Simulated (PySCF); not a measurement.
Geometry (Å), atoms numbered from 1 in this order:
```xyz
15

C     2.835    0.876    0.738
N     1.820    0.166    0.886
Si    1.083   -1.123    0.014
F     1.718   -1.470   -1.421
O    -0.403   -0.702   -0.423
C    -1.455   -0.174    0.339
C    -2.419    0.566   -0.577
H     3.538    0.791   -0.096
H     3.059    1.642    1.478
H     1.197   -2.303    0.846
H    -1.967   -1.001    0.846
H    -1.059    0.504    1.102
H    -3.237    0.982    0.003
H    -1.896    1.370   -1.087
H    -2.819   -0.115   -1.323
```

Geometry: GFN2-xTB; GIAO shifts from PySCF 2.14, gas phase, non-relativistic, averaged over equivalent atoms.

At LDA/6-31G* (118 basis functions, 25 s wall time on 1 thread of an Arm Neoverse N1, shared host):
| atoms | δ (ppm) |
| --- | --- |
| C1 | 163.9 |
| C6 | 59.3 |
| C7 | 18.0 |
| N2 | 380.4 |
| Si3 | -30.5 |
| F4 | -161.1 |
| O5 | 56.4 |
| H8 | 9.06 |
| H9 | 8.63 |
| H10 | 5.81 |
| H11 | 4.58 |
| H12 | 4.55 |
| H13/H14/H15 | 1.16 |

δ = σ(ref) − σ, references computed at the same level: 13C (σref 193.68) and 29Si (σref 401.51) and 1H (σref 31.89) against TMS; NH3 for 15N (σref 265.14); 19F (σref 155.61) against CFCl3; 17O (σref 331.00) against H2O.

Task: What do these become at PBE0/pcSseg-1?

Result: 
```csv
atoms,δ at PBE0/pcSseg-1,change
C1,174.7,+10.8
C6,61.8,+2.5
C7,20.4,+2.4
N2,422.2,+41.8
Si3,-56.7,-26.2
F4,-162.6,-1.5
O5,54.9,-1.5
H8,8.79,-0.27
H9,8.62,-0.01
H10,4.95,-0.86
H11,4.26,-0.32
H12,4.21,-0.34
H13/H14/H15,1.31,+0.15
```

References, each an isolated molecule treated in the same way: TMS for 13C (186.93 ppm), 29Si (349.16 ppm), 1H (31.72 ppm); 15N (267.73 ppm) against NH3; 19F (170.95 ppm) against CFCl3; 17O (336.08 ppm) against H2O.

The largest change is at N2 (imine nitrogen). Cost: 166 basis functions, 50 s wall time on 1 thread of an Arm Neoverse N1, shared host. The order of the carbon signals is the same at both levels.

Unscaled 19F shifts against computed CFCl3 carry errors that often reach 10 to 50 ppm. Experimental scales use liquid or dissolved standards, which lie at an offset from isolated NH3 (liquid NH3: subtract about 20 ppm) and H2O (liquid H2O: subtract about 36 ppm). Unscaled 15N shifts of sp2 nitrogen come out 20 to 40 ppm too high even then.
